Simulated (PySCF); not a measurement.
Job file and geometry (Å, from PBE0-D3(BJ)/def2-SVP) of an NMR shielding run on SMILES [Cl][Hf+]1234([Cl])([Cl])<-[cH]5[cH]->1[cH]->2[cH-]->3[cH]->45, C₅H₅Cl₃Hf, GIAO wB97X-D/pcSseg-1 Hf:def2-TZVP NMR shielding, core potentials past Kr, else non-relativistic, gas phase in PySCF; density fitting, a coarse starting grid and PySCF grid level 2 are the driver's defaults:

```
$ OMP_NUM_THREADS=1 python probes_run.py task.json out

{"job": {"kind": "nmr", "xc": "wB97X-D", "basis": {"default": "pcSseg-1", "Hf": "def2-TZVP"}, "pop": false}, "charge": 0, "multiplicity": 1}
Hf     0.079308    -0.007964    -1.348991
C     -1.249764    -0.085773     0.752784
C     -0.501518     1.117486     0.803817
C      0.869249     0.776344     0.885675
C      0.969764    -0.639004     0.898704
C     -0.338597    -1.171096     0.820089
H     -2.333526    -0.164020     0.660806
H     -0.907502     2.126851     0.758613
H      1.704497     1.476910     0.912623
H      1.895724    -1.211500     0.940406
H     -0.601618    -2.227549     0.793340
Cl     2.302824    -0.014792    -2.127718
Cl    -0.954450     1.851770    -2.357809
Cl    -0.953811    -1.871474    -2.349129
```

**Question.** Write the output of this run.

**Answer.** 
```
coarse grid: 66048 points
cycle   1  E = -1622.2461960643  dE = -1.726e+01  |g| = 5.460e-01  |ddm| = 6.406e+00
cycle   2  E = -1622.3017101360  dE = -5.551e-02  |g| = 3.089e-01  |ddm| = 1.092e+00
cycle   3  E = -1622.3218819928  dE = -2.017e-02  |g| = 7.375e-02  |ddm| = 3.848e-01
cycle   4  E = -1622.3228568702  dE = -9.749e-04  |g| = 4.679e-02  |ddm| = 1.311e-01
cycle   5  E = -1622.3234106787  dE = -5.538e-04  |g| = 4.268e-03  |ddm| = 4.620e-02
cycle   6  E = -1622.3234205793  dE = -9.901e-06  |g| = 9.882e-04  |ddm| = 1.076e-02
final grid: 133512 points
cycle   7  E = -1622.3260861746  dE = -2.338e-04  |g| = 3.703e-03  |ddm| = 1.156e-01
cycle   8  E = -1622.3260891377  dE = -2.963e-06  |g| = 1.909e-03  |ddm| = 9.794e-03
cycle   9  E = -1622.3260897924  dE = -6.547e-07  |g| = 1.110e-03  |ddm| = 2.418e-03
cycle  10  E = -1622.3260901020  dE = -3.096e-07  |g| = 1.855e-04  |ddm| = 1.816e-03
cycle  11  E = -1622.3260901135  dE = -1.151e-08  |g| = 7.927e-05  |ddm| = 2.483e-04
cycle  12  E = -1622.3260901157  dE = -2.171e-09  |g| = 2.222e-05  |ddm| = 1.495e-04
cycle  13  E = -1622.3260901160  dE = -2.342e-10  |g| = 5.252e-06  |ddm| = 4.749e-05
converged SCF energy = -1622.3260901160

GIAO shielding tensors (ppm)
atom      isotropic    diamagn.    paramagn.     s11        s22        s33       span
  0 Hf         nan         nan         nan        nan        nan        nan        nan
  1 C       66.143     252.639    -186.496     -0.254     38.246    160.438    160.693
  2 C       60.400     252.389    -191.990    -12.738     32.476    161.462    174.200
  3 C       64.547     252.676    -188.128     -3.786     36.675    160.753    164.539
  4 C       63.404     252.544    -189.141     -6.480     35.699    160.992    167.471
  5 C       61.516     252.416    -190.900    -10.823     33.981    161.390    172.214
  6 H       24.899      30.871      -5.972     22.760     24.380     27.557      4.797
  7 H       24.440      31.189      -6.750     22.884     23.838     26.597      3.713
  8 H       24.777      30.922      -6.145     22.757     24.251     27.324      4.567
  9 H       24.677      31.004      -6.327     22.798     24.129     27.103      4.306
 10 H       24.511      31.129      -6.618     22.857     23.902     26.775      3.918
 11 Cl     586.329    1149.522    -563.193    205.695    648.921    904.372    698.677
 12 Cl     597.268    1149.475    -552.206    219.994    647.615    924.196    704.202
 13 Cl     591.928    1149.488    -557.560    216.601    640.403    918.780    702.179
```

**Question.** Turn these shieldings into chemical shifts. Chemical shifts δ = σref − σ; 13C (σ = 184.54 ppm) and 1H (σ = 31.38 ppm) vs TMS; 35Cl (σ = 939.37 ppm) against HCl, all at this level.

**Answer.** Averaging equivalent atoms: C 1/2/3/4/5: 121.3; H 6/7/8/9/10: 6.72; Cl 11/12/13: 348 ppm. No reference was computed at this level for Hf. 

Hf is described by an effective core potential, so it has no shielding of its own here; spin–orbit effects on the atoms bonded to it, which can be large, are absent, and the values of these neighbours are rough.

Size and cost of the density-fitted run: 222 basis functions, 2.3 min wall time on 1 thread of an Intel Xeon, shared host; peak memory 1.4 GiB.
